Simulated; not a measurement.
The numbers below are computed, except where a source is named.
Coulomb parameter of the 5f shell of the mendelevium ion Md2+ in the model configuration [Rn] 5f12 7p1, as a second difference U = [E(n + 0.5) + E(n - 0.5) - 2 E(n)] / (0.5)^2 with all orbitals relaxed. "Bare": the charge of the atom changes with n. "Screened": the 7p shell takes up the change at fixed total charge, which measures U(5f,5f) + U(7p,7p) - 2 U(5f,7p). Level of theory: scalar-relativistic Kohn-Sham, BLYP, spin-unpolarised, spherical densities, point nucleus (a radial shooting solver on a logarithmic mesh with Libxc functionals).

case               configuration  E - E(n) (eV)
start              [Rn] 5f12 7p1          0.000
bare +0.5        [Rn] 5f12.5 7p1        -12.255
bare -0.5        [Rn] 5f11.5 7p1         16.053
screened +0.5  [Rn] 5f12.5 7p0.5         -7.131
screened -0.5  [Rn] 5f11.5 7p1.5          8.759

U(bare) = 15.194 eV, U(screened by 7p) = 6.512 eV, against the Slater integral F0(5f,5f) = 23.934 eV with frozen orbitals.

Time and hardware: 5 timed runs behind this took 0.26 to 0.28 s of wall time each (median 0.27 s), on one thread (processor not recorded).
